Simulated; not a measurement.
# Nudged elastic band run: ClFH3HfO2

input.yaml

```yaml
crystal:
  periodic: [false, false, false]
  atoms:
    - { symbol: Hf, position_ang: [0.024601, -0.0311, -0.153758] }
    - { symbol: F, position_ang: [0.244031, 0.352031, 1.716383] }
    - { symbol: O, position_ang: [1.753535, -0.351305, -0.91465] }
    - { symbol: H, position_ang: [2.592653, -0.538624, -1.292887] }
    - { symbol: Cl, position_ang: [-1.005115, 1.861249, -1.221109] }
    - { symbol: O, position_ang: [-1.097886, -1.573464, -0.333475] }
    - { symbol: H, position_ang: [-1.620604, -2.347447, -0.434231] }
    - { symbol: H, position_ang: [-0.262313, -0.11104, 5.373028] }
magnetization:
  spin_polarized: true
  initial_magnetization: 1
basis:
  gaussian: { orbitals: def2-SVP }
hamiltonian:
  xc: hf
neb:
  order_check: false
  images: 5
  f_tol: 0.03
  max_iterations: 60
  final_atoms:
    - { symbol: Hf, position_ang: [0.24737013, -0.23241286, 0.06930798] }
    - { symbol: F, position_ang: [-0.67719416, -0.18353128, 2.39792504] }
    - { symbol: O, position_ang: [1.60261446, -0.27503971, -1.29360647] }
    - { symbol: H, position_ang: [2.24440094, -0.39032605, -1.96776497] }
    - { symbol: Cl, position_ang: [0.01644253, 2.12756861, 0.85153215] }
    - { symbol: O, position_ang: [-0.79184432, -1.86373173, 0.05905011] }
    - { symbol: H, position_ang: [-1.32532793, -2.63484212, 0.03738072] }
    - { symbol: H, position_ang: [-0.68755963, 0.71261514, 2.58547643] }
  initial_path:
    images:
      - { positions_ang: [[0.024601, -0.0311, -0.153758], [0.244031, 0.352031, 1.716383], [1.753535, -0.351305, -0.91465], [2.592653, -0.538624, -1.292887], [-1.005115, 1.861249, -1.221109], [-1.097886, -1.573464, -0.333475], [-1.620604, -2.347447, -0.434231], [-0.262313, -0.11104, 5.373028]] }
      - { positions_ang: [[0.01612823, -0.02129682, -0.10300349], [0.16481529, 0.23792982, 1.88707689], [1.81867197, -0.23650069, -0.84212561], [2.48315779, -0.67903194, -1.13189719], [-1.06630768, 1.92459994, -1.09653455], [-1.05840965, -1.61346325, -0.44864484], [-1.5577198, -2.28323507, -0.25706964], [-0.17143415, -0.06870199, 4.73149944]] }
      - { positions_ang: [[0.00765546, -0.01149365, -0.05224899], [0.08559959, 0.12382863, 2.05777078], [1.88380894, -0.12169637, -0.76960122], [2.37366258, -0.81943987, -0.97090737], [-1.12750036, 1.98795088, -0.9719601], [-1.01893329, -1.65346249, -0.56381468], [-1.49483561, -2.21902314, -0.07990828], [-0.0805553, -0.02636399, 4.08997087]] }
      - { positions_ang: [[-0.00081732, -0.00169047, -0.00149448], [0.00638388, 0.00972745, 2.22846466], [1.9489459, -0.00689206, -0.69707684], [2.26416736, -0.95984781, -0.80991756], [-1.18869304, 2.05130182, -0.84738566], [-0.97945694, -1.69346174, -0.67898452], [-1.43195141, -2.15481121, 0.09725308], [0.01032355, 0.01597402, 3.44844231]] }
      - { positions_ang: [[0.08191183, -0.07859793, 0.02210634], [-0.22147547, -0.05469213, 2.28495145], [1.83350209, -0.09627461, -0.89592005], [2.25757856, -0.77000722, -1.1958667], [-0.78698118, 2.07672408, -0.28107972], [-0.9169194, -1.7502184, -0.43297298], [-1.39641025, -2.31482151, 0.07729563], [-0.22230418, 0.24818773, 3.16078702]] }
      - { positions_ang: [[0.16464098, -0.15550539, 0.04570716], [-0.44933482, -0.1191117, 2.34143825], [1.71805827, -0.18565716, -1.09476326], [2.25098975, -0.58016664, -1.58181583], [-0.38526933, 2.10214634, 0.28522622], [-0.85438186, -1.80697506, -0.18696143], [-1.36086909, -2.47483182, 0.05733817], [-0.45493191, 0.48040143, 2.87313173]] }
      - { positions_ang: [[0.24737013, -0.23241286, 0.06930798], [-0.67719416, -0.18353128, 2.39792504], [1.60261446, -0.27503971, -1.29360647], [2.24440094, -0.39032605, -1.96776497], [0.01644253, 2.12756861, 0.85153215], [-0.79184432, -1.86373173, 0.05905011], [-1.32532793, -2.63484212, 0.03738072], [-0.68755963, 0.71261514, 2.58547643]] }
```

Launched with:

```bash
$ dft run input.yaml --threads 2 --pin off --max-ram 3072MiB --backend cpu --events-out ev --progress --plain --runs-dir out
```

Output, in part (warnings, iteration lines):

```
NEB end point (image 0): max|allowed force component| = 1.542e-2 eV/Å (the criterion of neb.relax_end_points is 1.000e-2)
NEB end point (image 6): max|allowed force component| = 2.449e-2 eV/Å (the criterion of neb.relax_end_points is 1.000e-2)
NEB iter   1: max|band force component| = 8.340e0 eV/Å  barrier→ = 3.7527 eV  barrier← = 3.0735 eV  Δτ_max = 0.2000 Å  (508 SCF iters)
NEB iter   2: max|band force component| = 5.014e0 eV/Å  barrier→ = 2.3420 eV  barrier← = 1.6628 eV  Δτ_max = 0.1851 Å  (196 SCF iters)
NEB iter   3: max|band force component| = 1.736e0 eV/Å  barrier→ = 1.2639 eV  barrier← = 0.5847 eV  Δτ_max = 0.2000 Å  (184 SCF iters)
NEB iter   4: max|band force component| = 8.995e-1 eV/Å  barrier→ = 1.0339 eV  barrier← = 0.3547 eV  Δτ_max = 0.1984 Å  (178 SCF iters)
NEB iter   5: max|band force component| = 7.199e-1 eV/Å  barrier→ = 1.0875 eV  barrier← = 0.4083 eV  Δτ_max = 0.2000 Å  (179 SCF iters)
NEB iter   6: max|band force component| = 1.131e0 eV/Å  barrier→ = 0.9788 eV  barrier← = 0.2996 eV  Δτ_max = 0.1008 Å  (177 SCF iters)
NEB iter   7: max|band force component| = 5.034e-1 eV/Å  barrier→ = 0.8752 eV  barrier← = 0.1960 eV  Δτ_max = 0.2000 Å  (170 SCF iters)
NEB iter   8: max|band force component| = 2.367e-1 eV/Å  barrier→ = 0.8621 eV  barrier← = 0.1828 eV  CI = image 4  Δτ_max = 0.1889 Å  (177 SCF iters)
NEB iter   9: max|band force component| = 6.013e-1 eV/Å  barrier→ = 0.8559 eV  barrier← = 0.1767 eV  CI = image 4  Δτ_max = 0.1000 Å  (166 SCF iters)
NEB iter  10: max|band force component| = 9.273e-1 eV/Å  barrier→ = 0.8727 eV  barrier← = 0.1935 eV  CI = image 4  Δτ_max = 0.0989 Å  (172 SCF iters)
NEB iter  11: max|band force component| = 1.094e0 eV/Å  barrier→ = 0.8766 eV  barrier← = 0.1974 eV  CI = image 4  Δτ_max = 0.2000 Å  (164 SCF iters)
NEB iter  12: max|band force component| = 1.110e0 eV/Å  barrier→ = 0.9002 eV  barrier← = 0.2210 eV  CI = image 5  Δτ_max = 0.1008 Å  (184 SCF iters)
NEB iter  13: max|band force component| = 7.339e-1 eV/Å  barrier→ = 0.8592 eV  barrier← = 0.1800 eV  CI = image 4  Δτ_max = 0.1991 Å  (175 SCF iters)
NEB iter  14: max|band force component| = 1.196e0 eV/Å  barrier→ = 0.8314 eV  barrier← = 0.1522 eV  CI = image 4  Δτ_max = 0.1031 Å  (172 SCF iters)
NEB iter  15: max|band force component| = 1.193e0 eV/Å  barrier→ = 0.8266 eV  barrier← = 0.1474 eV  CI = image 4  Δτ_max = 0.0499 Å  (164 SCF iters)
NEB iter  16: max|band force component| = 5.129e-1 eV/Å  barrier→ = 0.8236 eV  barrier← = 0.1444 eV  CI = image 4  Δτ_max = 0.1006 Å  (163 SCF iters)
NEB iter  17: max|band force component| = 8.566e-1 eV/Å  barrier→ = 0.8169 eV  barrier← = 0.1377 eV  CI = image 4  Δτ_max = 0.0501 Å  (170 SCF iters)
NEB iter  18: max|band force component| = 1.841e-1 eV/Å  barrier→ = 0.8130 eV  barrier← = 0.1338 eV  CI = image 4  Δτ_max = 0.1011 Å  (166 SCF iters)
NEB iter  19: max|band force component| = 4.643e-1 eV/Å  barrier→ = 0.8054 eV  barrier← = 0.1261 eV  CI = image 4  Δτ_max = 0.0510 Å  (168 SCF iters)
NEB iter  20: max|band force component| = 1.587e-1 eV/Å  barrier→ = 0.8015 eV  barrier← = 0.1223 eV  CI = image 4  Δτ_max = 0.1002 Å  (166 SCF iters)
NEB iter  21: max|band force component| = 5.060e-1 eV/Å  barrier→ = 0.8006 eV  barrier← = 0.1213 eV  CI = image 4  Δτ_max = 0.0499 Å  (167 SCF iters)
NEB iter  22: max|band force component| = 3.363e-1 eV/Å  barrier→ = 0.7958 eV  barrier← = 0.1166 eV  CI = image 4  Δτ_max = 0.0502 Å  (168 SCF iters)
NEB iter  23: max|band force component| = 2.533e-1 eV/Å  barrier→ = 0.7926 eV  barrier← = 0.1134 eV  CI = image 4  Δτ_max = 0.1001 Å  (166 SCF iters)
NEB iter  24: max|band force component| = 1.091e-1 eV/Å  barrier→ = 0.7872 eV  barrier← = 0.1080 eV  CI = image 4  Δτ_max = 0.1005 Å  (168 SCF iters)
NEB iter  25: max|band force component| = 5.490e-1 eV/Å  barrier→ = 0.8060 eV  barrier← = 0.1268 eV  CI = image 5  Δτ_max = 0.0499 Å  (163 SCF iters)
NEB iter  26: max|band force component| = 4.624e-1 eV/Å  barrier→ = 0.8000 eV  barrier← = 0.1208 eV  CI = image 5  Δτ_max = 0.0999 Å  (167 SCF iters)
NEB iter  27: max|band force component| = 3.369e-1 eV/Å  barrier→ = 0.7874 eV  barrier← = 0.1082 eV  CI = image 5  Δτ_max = 0.0992 Å  (163 SCF iters)
NEB iter  28: max|band force component| = 7.359e-1 eV/Å  barrier→ = 0.7852 eV  barrier← = 0.1060 eV  CI = image 4  Δτ_max = 0.1008 Å  (173 SCF iters)
NEB iter  29: max|band force component| = 3.425e-1 eV/Å  barrier→ = 0.7852 eV  barrier← = 0.1060 eV  CI = image 4  Δτ_max = 0.2000 Å  (171 SCF iters)
NEB iter  30: max|band force component| = 1.397e-1 eV/Å  barrier→ = 0.7888 eV  barrier← = 0.1095 eV  CI = image 4  Δτ_max = 0.1782 Å  (170 SCF iters)
NEB iter  31: max|band force component| = 2.455e-1 eV/Å  barrier→ = 0.8000 eV  barrier← = 0.1208 eV  CI = image 5  Δτ_max = 0.0955 Å  (169 SCF iters)
NEB iter  32: max|band force component| = 1.224e-1 eV/Å  barrier→ = 0.7854 eV  barrier← = 0.1062 eV  CI = image 5  Δτ_max = 0.2000 Å  (164 SCF iters)
NEB iter  33: max|band force component| = 8.466e-1 eV/Å  barrier→ = 0.8448 eV  barrier← = 0.1656 eV  CI = image 4  Δτ_max = 0.0960 Å  (171 SCF iters)
NEB iter  34: max|band force component| = 3.229e-1 eV/Å  barrier→ = 0.8311 eV  barrier← = 0.1519 eV  CI = image 4  Δτ_max = 0.0969 Å  (165 SCF iters)
NEB iter  35: max|band force component| = 2.258e-1 eV/Å  barrier→ = 0.8083 eV  barrier← = 0.1291 eV  CI = image 4  Δτ_max = 0.0954 Å  (165 SCF iters)
NEB iter  36: max|band force component| = 1.259e-1 eV/Å  barrier→ = 0.7920 eV  barrier← = 0.1128 eV  CI = image 4  Δτ_max = 0.0953 Å  (164 SCF iters)
NEB iter  37: max|band force component| = 5.410e-1 eV/Å  barrier→ = 0.7833 eV  barrier← = 0.1041 eV  CI = image 5  Δτ_max = 0.0480 Å  (164 SCF iters)
NEB iter  38: max|band force component| = 1.093e-1 eV/Å  barrier→ = 0.7792 eV  barrier← = 0.0999 eV  CI = image 4  Δτ_max = 0.0931 Å  (161 SCF iters)
NEB iter  39: max|band force component| = 4.219e-1 eV/Å  barrier→ = 0.7808 eV  barrier← = 0.1016 eV  CI = image 5  Δτ_max = 0.0480 Å  (169 SCF iters)
NEB iter  40: max|band force component| = 1.931e-1 eV/Å  barrier→ = 0.7777 eV  barrier← = 0.0985 eV  CI = image 5  Δτ_max = 0.0971 Å  (165 SCF iters)
NEB iter  41: max|band force component| = 5.755e-1 eV/Å  barrier→ = 0.7843 eV  barrier← = 0.1051 eV  CI = image 4  Δτ_max = 0.0919 Å  (169 SCF iters)
NEB iter  42: max|band force component| = 1.206e-1 eV/Å  barrier→ = 0.7742 eV  barrier← = 0.0950 eV  CI = image 4  Δτ_max = 0.1197 Å  (164 SCF iters)
NEB iter  43: max|band force component| = 7.659e-1 eV/Å  barrier→ = 0.7843 eV  barrier← = 0.1051 eV  CI = image 5  Δτ_max = 0.0611 Å  (159 SCF iters)
NEB iter  44: max|band force component| = 1.177e-1 eV/Å  barrier→ = 0.7805 eV  barrier← = 0.1013 eV  CI = image 5  Δτ_max = 0.1201 Å  (164 SCF iters)
NEB iter  45: max|band force component| = 3.573e-1 eV/Å  barrier→ = 0.7846 eV  barrier← = 0.1054 eV  CI = image 4  Δτ_max = 0.0566 Å  (168 SCF iters)
NEB iter  46: max|band force component| = 1.136e-1 eV/Å  barrier→ = 0.7733 eV  barrier← = 0.0941 eV  CI = image 4  Δτ_max = 0.0611 Å  (166 SCF iters)
NEB iter  47: max|band force component| = 2.717e-1 eV/Å  barrier→ = 0.7754 eV  barrier← = 0.0962 eV  CI = image 4  Δτ_max = 0.0304 Å  (161 SCF iters)
NEB iter  48: max|band force component| = 2.441e-1 eV/Å  barrier→ = 0.7758 eV  barrier← = 0.0966 eV  CI = image 4  Δτ_max = 0.0614 Å  (155 SCF iters)
NEB iter  49: max|band force component| = 1.345e-1 eV/Å  barrier→ = 0.7775 eV  barrier← = 0.0983 eV  CI = image 4  Δτ_max = 0.1211 Å  (164 SCF iters)
NEB iter  50: max|band force component| = 2.524e-1 eV/Å  barrier→ = 0.7801 eV  barrier← = 0.1009 eV  CI = image 4  Δτ_max = 0.0603 Å  (165 SCF iters)
NEB iter  51: max|band force component| = 8.866e-1 eV/Å  barrier→ = 0.7901 eV  barrier← = 0.1109 eV  CI = image 4  Δτ_max = 0.0303 Å  (159 SCF iters)
NEB iter  52: max|band force component| = 7.019e-1 eV/Å  barrier→ = 0.7867 eV  barrier← = 0.1075 eV  CI = image 4  Δτ_max = 0.0610 Å  (155 SCF iters)
NEB iter  53: max|band force component| = 3.116e-1 eV/Å  barrier→ = 0.7837 eV  barrier← = 0.1045 eV  CI = image 4  Δτ_max = 0.1211 Å  (167 SCF iters)
NEB iter  54: max|band force component| = 2.151e-1 eV/Å  barrier→ = 0.7812 eV  barrier← = 0.1020 eV  CI = image 4  Δτ_max = 0.1986 Å  (171 SCF iters)
NEB iter  55: max|band force component| = 1.614e0 eV/Å  barrier→ = 0.9378 eV  barrier← = 0.2586 eV  CI = image 5  Δτ_max = 0.0985 Å  (169 SCF iters)
NEB iter  56: max|band force component| = 1.299e0 eV/Å  barrier→ = 0.8845 eV  barrier← = 0.2053 eV  CI = image 5  Δτ_max = 0.2000 Å  (167 SCF iters)
NEB iter  57: max|band force component| = 2.533e-1 eV/Å  barrier→ = 0.8438 eV  barrier← = 0.1645 eV  CI = image 5  Δτ_max = 0.1969 Å  (166 SCF iters)
NEB iter  58: max|band force component| = 2.981e-1 eV/Å  barrier→ = 0.8140 eV  barrier← = 0.1348 eV  CI = image 5  Δτ_max = 0.1013 Å  (166 SCF iters)
NEB iter  59: max|band force component| = 4.580e-1 eV/Å  barrier→ = 0.8222 eV  barrier← = 0.1430 eV  CI = image 4  Δτ_max = 0.0501 Å  (173 SCF iters)
NEB iter  60: max|band force component| = 3.133e-1 eV/Å  barrier→ = 0.7978 eV  barrier← = 0.1185 eV  CI = image 4  Δτ_max = 0.0504 Å  (169 SCF iters)
Error: NEB band did not converge after 60 iterations: max|band force component| = 3.13e-1 eV/Å (threshold 3.0e-2); raise `neb.max_iterations` in a new run, which can start from the last band evaluated (`neb.initial_path`, with `crystal.atoms` and `neb.final_atoms` set to its first and last images), …
```

It did not converge within its limit. The band didn't meet its force threshold, so its energies are provisional: the largest band force was still 0.31 eV/Å, and over the last iterations the top moved between 0.80 and 0.82 eV. Neighbouring images lie up to 1.6 Å apart, so the band is torn or far too coarse.

Final band (atoms are numbered from 1 in the order of the input):

```csv
image,path coordinate (Å),energy (eV),F2–H8 (Å)
0,0.00,0.00,3.72
1,1.64,0.00,3.76
2,3.29,0.00,3.77
3,4.93,0.40,2.07
4,6.57,0.80,0.91
5,8.08,0.78,0.90
6,9.54,0.68,0.92
```

The run took 12 min on 2 threads of Arm Neoverse V1, on a shared host, peak memory 0.29 GiB.
